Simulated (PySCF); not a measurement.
Stretching PaCl

Set-up: PySCF, spin-free X2C with a Gaussian nucleus, basis sets Pa ANO-RCC-VDZP, Cl ANO-RCC-VDZP. Energies in eV from Pa (5f2 6d1 7s2) + Cl in their ground configurations at the same level. State: triplet, about 2.1 electrons in the 5f shell (Mulliken), real f orbitals that mix terms.

All columns are BP86. A positive dipole means Pa(−)Cl(+).

| R (Å) | E (eV) | μ (D) | Mulliken charge on Pa (basis-dependent) | HOMO (eV) | LUMO (eV) | Mayer bond order | ⟨S²⟩ |
| --- | --- | --- | --- | --- | --- | --- | --- |
| 2.275 | -4.989 | -1.47 | 0.13 | -2.82 | -2.56 | 1.61 | 2.00 |
| 2.376 | -5.343 | -1.90 | 0.18 | -3.10 | -2.81 | 1.47 | 2.00 |
| 2.452 | -5.464 | -2.24 | 0.22 | -3.30 | -2.99 | 1.39 | 2.00 |
| 2.528 | -5.494 | -2.59 | 0.26 | -3.48 | -3.16 | 1.31 | 2.00 |
| 2.604 | -5.456 | -2.96 | 0.29 | -3.65 | -3.33 | 1.24 | 2.00 |
| 2.705 | -5.332 | -3.47 | 0.34 | -3.86 | -3.53 | 1.16 | 2.00 |
| 2.831 | -5.100 | -4.14 | 0.38 | -4.11 | -3.77 | 1.08 | 2.01 |
| 2.983 | -4.762 | -4.95 | 0.43 | -4.36 | -4.02 | 0.99 | 2.01 |

A fit through these points gives, at Re = 2.520 Å, μ = -2.56 D and dμ/dR = -4.78 D/Å; the reduced mass is 30.37 u.

How strong is the fundamental in the double-harmonic approximation, I = 42.26·(dμ/dR)²/μred km/mol?

I = 42.26·(-4.78)²/30.37 = 31.8 km/mol at BP86.

Spin–orbit coupling is left out, which matters for elements this heavy, above all for dissociation energies. With d or f electrons several states lie close, and the lowest PBE0 determinant need not be the measured ground state.
